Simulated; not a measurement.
Neutral actinium, configuration [Rn] 6d1 7s2.

All-electron calculation, scalar-relativistic Kohn-Sham, SCAN, spin-polarised, spherical densities, finite nucleus; open shells are filled with parallel spins first (spin-orbit coupling, left out, can overturn this in heavy ions); meta-GGA in the generalised Kohn-Sham scheme; Fermi nuclear charge, rms radius 5.6697 fm. Program: a radial shooting solver on a logarithmic mesh with Libxc functionals.

Energy parts (eV):
total: -699207.52
kinetic: 810840.72
electron-nucleus: -1760087.76
Hartree: 262183.80
exchange-correlation: -12144.27

Orbitals (lengths in bohr, moments of r in powers of bohr; <r^-3> diverges for s and p1/2; r(max) is where P^2 peaks):
| orbital | occ. | eigenvalue (eV) | <1/r> | <r^-3> | r(max) |
|---|---|---|---|---|---|
| 1s up | 1 | -107109.0 | 115.7 | - | 0.008615 |
| 1s down | 1 | -107109.0 | 115.7 | - | 0.008615 |
| 2s up | 1 | -19808.74 | 27.27 | - | 0.05076 |
| 2s down | 1 | -19808.74 | 27.27 | - | 0.05076 |
| 2p up | 3 | -16638.64 | 23.16 | 41330 | 0.04302 |
| 2p down | 3 | -16638.63 | 23.16 | 41330 | 0.04302 |
| 3s up | 1 | -4955.226 | 10.08 | - | 0.1434 |
| 3s down | 1 | -4955.224 | 10.08 | - | 0.1434 |
| 3p up | 3 | -4063.288 | 8.914 | 9904 | 0.1453 |
| 3p down | 3 | -4063.285 | 8.914 | 9904 | 0.1453 |
| 3d up | 5 | -3245.716 | 8.292 | 1130 | 0.1189 |
| 3d down | 5 | -3245.710 | 8.292 | 1130 | 0.1189 |
| 4s up | 1 | -1239.198 | 4.379 | - | 0.3204 |
| 4s down | 1 | -1239.189 | 4.379 | - | 0.3204 |
| 4p up | 3 | -946.2592 | 3.888 | 2553 | 0.3406 |
| 4p down | 3 | -946.2508 | 3.888 | 2553 | 0.3406 |
| 4d up | 5 | -636.0197 | 3.508 | 264.0 | 0.3444 |
| 4d down | 5 | -636.0091 | 3.508 | 264.0 | 0.3444 |
| 4f up | 7 | -303.5203 | 3.153 | 57.63 | 0.3024 |
| 4f down | 7 | -303.5080 | 3.153 | 57.63 | 0.3024 |
| 5s up | 1 | -266.4204 | 1.934 | - | 0.6747 |
| 5s down | 1 | -266.3720 | 1.934 | - | 0.6747 |
| 5p up | 3 | -178.2806 | 1.676 | 566.3 | 0.7487 |
| 5p down | 3 | -178.2147 | 1.677 | 566.5 | 0.7487 |
| 5d up | 5 | -81.4400 | 1.372 | 46.52 | 0.8542 |
| 5d down | 5 | -81.3323 | 1.372 | 46.57 | 0.8540 |
| 6s down | 1 | -41.3462 | 0.8130 | - | 1.465 |
| 6s up | 1 | -41.1473 | 0.8152 | - | 1.460 |
| 6p up | 3 | -20.5906 | 0.6457 | 86.29 | 1.758 |
| 6p down | 3 | -20.5606 | 0.6543 | 88.80 | 1.740 |
| 7s up | 1 | -4.3996 | 0.3010 | - | 3.645 |
| 7s down | 1 | -3.7538 | 0.2761 | - | 3.854 |
| 6d up | 1 | -2.5271 | 0.3700 | 2.922 | 2.634 |

The highest occupied level is 6d up at -2.527 eV. Summed over all electrons, <r^2> = 111.1 bohr^2, which gives a Langevin (diamagnetic) susceptibility term of -88 x 10^-6 cm^3/mol. For comparison, the ionisation energy in NIST's Atomic Spectra Database is 5.380 eV (measured). In exact Kohn-Sham theory the highest level is minus the ionisation energy, but local and semilocal functionals leave it too shallow, through self-interaction and a potential that decays too fast; potentials with the right tail come closer. Spin moment in Bohr magnetons: 1. The spin density at the nucleus is 35.56 e/bohr^3 (1s 0.11, 2s -0.03, 3s -0.04, 4s 0.30, 5s -0.99, 6s 8.27, 7s 27.95). The electron density at the nucleus is 5.308e+06 e/bohr^3 (large components only). The density falls to 0.001 e/bohr^3 at r = 5.55 bohr.

Empty levels of this run are not shown, since the potential may be unsettled where no density lies.

Run time: the run behind this took 0.46 s on one thread (processor not recorded).
